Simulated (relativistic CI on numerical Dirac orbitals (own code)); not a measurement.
Fl: computed level list

Method of calculation: Dirac-Coulomb-Breit CI, separate exchange-only KLI orbitals for each configuration, model QED (radiative potential, 1s self-energy scaled to tabulated hydrogen-like ionisation energies up to Z = 110 and extrapolated), valence Slater integrals scaled by 0.85, P86 correlation energy added to each configuration (own radial code, finite nucleus).

CI space (outside the closed core [Rn] 5f14 6d10): 7s2 7p2, 7s2 7p 7d, 7s2 7p 8s, 7s2 7p 9s, 7s2 7p 8p, 7s2 7p 9p, 7s2 7p 8d, 7s2 7p 6f, 7s2 7p 10s, 7s2 7p 10p, 7s2 7p 9d, 7s2 7p 7f, 7s2 7d2, 7s2 7p 5g, 7s2 7p 10d, 7s 7p3. Levels of other configurations are missing.

The lowest level is 7s2 7p2 3P_0, with 73 % of that term; Hund's rules for 7s2 7p2 give 3P with J = 0, in agreement.

```tsv
No.	Configuration	Term	J	E (cm⁻¹)	%	Lifetime (s)	jj configuration (%)
1	7s2 7p2	3P	0	0.0	73		7p1/2^2 (99)
2	7s2 7p2	3P	1	27492.2	100	4.76e-03	7p1/2 7p3/2 (100)
3	7s2 7p2	1D	2	30498.6	60	1.62e-02	7p1/2 7p3/2 (99)
4	7s2 7p 8s	3P°	0	44334.8	100	1.14e-08	7p1/2 8s (100)
5	7s2 7p 8s	3P°	1	44627.2	68	5.86e-09	7p1/2 8s (99)
```

Energies count from the lowest computed level; ° marks odd parity; lifetimes are radiative, by E1, M1, E2, M2, E3 decay to levels of this space only. Filled j subshells are mostly left out of the jj labels.

The mean weight of the leading LS term, summed over parents, in these 5 levels is 80 %, and that of the leading jj configuration (from the same eigenvectors) 99 %, so jj coupling describes them better and the LS labels are nominal.

Correlation outside the listed configurations is missing or only estimated: errors of thousands of cm⁻¹ between configurations and terms are usual at this charge. Rates and lifetimes follow the computed energies and can be off by large factors. The fine structure of a lone outer electron comes out too small, for d and f at times inverted, and misplaced configurations move strength between like terms.

Cost: the calculation behind this took 4.1 s on one thread (processor not recorded).
